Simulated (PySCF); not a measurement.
C4H4FOP.
SMILES: `Cc1coc(F)p1`

The closed-shell SCF was solved with PySCF and density fitting under several settings on one GFN2-xTB geometry (grid level 2 and gas phase unless stated).

```tsv
settings	basis functions	SCF cycles	E (Eh)	HOMO (eV)	LUMO (eV)	dipole (D)
PBE0/pcSseg-1	146	14	-670.6842	-6.81	-0.80	2.48
CAM-B3LYP/def2-SVPD	182	14	-670.7559	-8.05	0.19	2.55
```

Task: Estimate the rows for these settings: (1) PBE0/pcseg-1, energy threshold 1e-08 Eh; (2) PBE0/6-311G**, grid level 1; (3) LDA/pcSseg-0, IEF-PCM chloroform, start guess vsap, energy threshold 1e-06 Eh.

Result: 
```
                                                                     settings  basis functions  SCF cycles     E (Eh)  HOMO (eV)  LUMO (eV)  dipole (D)
                                      PBE0/pcseg-1, energy threshold 1e-08 Eh              122          10  -670.6462      -6.83      -0.85        2.53
                                                  PBE0/6-311G**, grid level 1              158          11  -670.8190      -6.71      -0.75        2.45
LDA/pcSseg-0, IEF-PCM chloroform, start guess vsap, energy threshold 1e-06 Eh               75          11  -666.2939      -6.09      -1.86        3.21
```

Task: Over all rows, what range does the HOMO–LUMO gap span?

Result: From 4.23 eV (LDA/pcSseg-0, IEF-PCM chloroform, start guess vsap, energy threshold 1e-06 Eh) to 8.24 eV (CAM-B3LYP/def2-SVPD). The functional of the narrowest has no exact exchange, that of the widest range-separated exact exchange.

Task: And the dipole moment?

Result: From 2.45 D (PBE0/6-311G**, grid level 1) to 3.21 D (LDA/pcSseg-0, IEF-PCM chloroform, start guess vsap, energy threshold 1e-06 Eh); the largest is 1.31 times the smallest, and the median is 2.53 D.

Task: Compare two rows with the functional PBE0: PBE0/6-311G**, grid level 1 and PBE0/pcseg-1, energy threshold 1e-08 Eh. Which energy is lower, and by how much?

Result: PBE0/6-311G**, grid level 1 (158 functions) lies 0.1728 Eh or 108 kcal/mol below PBE0/pcseg-1, energy threshold 1e-08 Eh (122 functions).

Cycle counts include a coarse-grid stage where the run had one. All basis functions are spherical, in the Pople sets too. The species at its GFN2-xTB geometry.

Wall time of the runs with 11 atoms in the input: LDA/pcSseg-0 indirect spin-spin coupling, 3.7 s; PBE0/pcseg-1 NMR shielding, 13 s; PBE0/pcSseg-1 NMR shielding, 14 s; PBE0/6-311G** indirect spin-spin coupling, 21 s; TDDFT CAM-B3LYP/def2-SVPD, 26 s. They ran on one thread of Arm Neoverse V1 or Intel Xeon Platinum 8488C. The times give a sense of scale, and aren't a controlled comparison. The hosts were shared, so the times are rough.
